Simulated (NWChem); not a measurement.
```
                     SMILES    formula  geometry optimised at
-  ------------------------  ---------  ---------------------
A       [OH][In]([OH])[PH2]    InPH4O2          PBE0/def2-SVP
B               [OH][Cd][F]      CdHOF          PBE0/def2-SVP
C  [Sb]([Cl])([SiH3])[SiH3]  Si2SbH6Cl          PBE0/def2-SVP
D       [S]=[Zr]([NH2])[OH]    ZrNH3SO          PBE0/def2-SVP
```

Rank by dipole moment, lowest first, as NWChem gives it at TPSS/STO-3G, non-relativistic. Flexible species stand in one conformer each, which need not be the lowest.

B (0.88 D), A (1.22 D), C (3.13 D), D (3.42 D)
